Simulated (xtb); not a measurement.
xtb was given this input:
```
$ xtb mol.xyz --gfn 1 --hess --json

# file mol.xyz
8

C     -0.04252334    -0.38733500     0.73947652
N     -0.01011255     0.85146718    -0.00126732
C     -0.05037456    -0.38962699    -0.73777732
H      0.89670534     1.30833644    -0.00679566
H     -0.96703575    -0.57186181     1.26898429
H     -0.98045991    -0.57578070    -1.25685328
H      0.84619301    -0.72763722     1.25923727
H      0.83277259    -0.73155502    -1.26589656
```

**Question.** What does this run give for the partial charges in atom order, zero-point energy, harmonic frequencies (imaginary ones negative)?

**Answer.** The run doesn't relax the geometry, which isn't a GFN1-xTB minimum (gradient norm 0.012 hartree/bohr), so the frequencies and zero-point energy are only approximately those of the relaxed molecule.
- partial charges in atom order = C1 0.06, N2 -0.40, C3 0.06, H4 0.20, H5 0.02, H6 0.02, H7 0.02, H8 0.02
- zero-point energy = 43.3 kcal/mol
- harmonic frequencies (imaginary ones negative) = 771, 878, 922, 966, 978, 1051, 1078, 1098, 1203, 1210, 1293, 1428, 1474, 3089, 3091, 3141, 3153, 3441 cm⁻¹
